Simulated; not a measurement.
Values are calculated unless marked as measured or tabulated.
All-electron atom: Kr2+ in [Ar] 3d10 4s2 4p3 5s1 (not the ground configuration).

Level of theory: scalar-relativistic Kohn-Sham, r2SCAN, spin-unpolarised, spherical densities, finite nucleus; meta-GGA in the generalised Kohn-Sham scheme; Fermi nuclear charge, rms radius 4.1884 fm (a radial shooting solver on a logarithmic mesh with Libxc functionals).

Energy parts (Ry):
| part | energy |
|---|---|
| total | -5576.98643 |
| kinetic | 5704.92873 |
| electron-nucleus | -13374.20166 |
| Hartree | 2283.79419 |
| exchange-correlation | -191.50768 |

Orbitals (lengths in bohr, moments of r in powers of bohr; <r^-3> diverges for s and p1/2):
orbital  occ.  eigenvalue (Ry)       <r^4>  <r^-3>   <1/r>      <r>
1s          2        -1045.723  0.00001389       -   36.76  0.04149
2s          2        -140.5228    0.002720       -   8.181   0.1833
2p          6        -124.3650    0.001973    1496   7.985   0.1601
3s          2        -22.26454      0.1631       -   2.707   0.5288
3p          6        -17.05570      0.1942   222.3   2.550   0.5393
3d         10         -8.46878      0.2989   26.96   2.275   0.5535
4s          2         -3.83249       9.250       -  0.9011    1.476
4p          3         -2.64217       16.59   24.31  0.7823    1.682
4d          0         -1.08066       101.4   1.523  0.5142    2.543
5s          1         -1.07024       330.3       -  0.3462    3.708
5p          0         -0.79749       541.2   4.205  0.3064    4.198

The highest occupied level is 5s at -14.561 eV. The configuration is held as typed, so some empty levels lie below it. The electron density at the nucleus is 5.012e+04 e/bohr^3 (large components only).

Time and hardware: the run behind this took 0.11 s of wall time on one thread (processor not recorded).
